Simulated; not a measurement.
All-electron atom: Ra4+ in [Hg] 6p4. Calculated with a radial shooting solver on a logarithmic mesh with Libxc functionals: Dirac Kohn-Sham, exchange-only PBE, spin-unpolarised, spherical densities, finite nucleus; open shells are shared between the two j in proportion to 2j + 1; Fermi nuclear charge, rms radius 5.7211 fm.

Spin-orbit splittings of the eigenvalues, e(l+1/2) - e(l-1/2), with zeta = 2 splitting/(2l+1) and mean radii in bohr:

| shell | occ. | splitting (eV) | zeta (eV) | <r> j=l-1/2 | <r> j=l+1/2 |
|---|---|---|---|---|---|
| 2p | 6 | 3075 | 2050 | 0.04921 | 0.05890 |
| 3p | 6 | 700.0 | 466.6 | 0.1480 | 0.1655 |
| 3d | 10 | 145.2 | 58.08 | 0.1431 | 0.1484 |
| 4p | 6 | 178.2 | 118.8 | 0.3429 | 0.3786 |
| 4d | 10 | 33.11 | 13.25 | 0.3779 | 0.3888 |
| 4f | 14 | 8.234 | 2.353 | 0.3850 | 0.3906 |
| 5p | 6 | 39.18 | 26.12 | 0.7676 | 0.8485 |
| 5d | 10 | 5.599 | 2.240 | 0.9749 | 1.005 |
| 6p | 4 | 6.657 | 4.438 | 1.812 | 2.007 |

The calculation behind this took 0.21 s of wall time on one thread (processor not recorded).
